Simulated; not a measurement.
System: AlNH₅F, charge 0, singlet. AlNH5F (SMILES N.[F][AlH2]).
B3LYP-D3(BJ)/def2-TZVP minimum from the program:
```xyz
8

Al    -0.4114    -0.1765     0.5413
H      0.3133    -0.9895     1.6969
H     -1.9258    -0.4708     0.1650
F      0.0817     1.4242     0.3627
N      0.5687    -0.8741    -1.1268
H      0.2294    -0.3895    -1.9535
H      0.4512    -1.8723    -1.2762
H      1.5638    -0.6825    -1.0451
```

Total energies in cc-pV(D+d)Z, 20 correlated electrons, 7 frozen orbitals. Radicals and triplets start from unrestricted determinants; spin-orbit coupling is neglected. Cores are frozen in correlated methods. No relativity.

| method | program | energy (Eh) | minus CCSDT(Q) (mEh) |
|---|---|---|---|
| HF | unnamed code | -398.83251 | 491.04 |
| MP2 | unnamed code | -399.28205 | 41.50 |
| CCSD | unnamed code | -399.31402 | 9.53 |
| CCSD(T) | unnamed code | -399.32207 | 1.48 |
| CCSDT(Q) | unnamed code | -399.32355 | 0.00 |

Rough core times of the program's runs on a shared machine: CCSD(T) under 20 s, CCSDT(Q) 7 min.
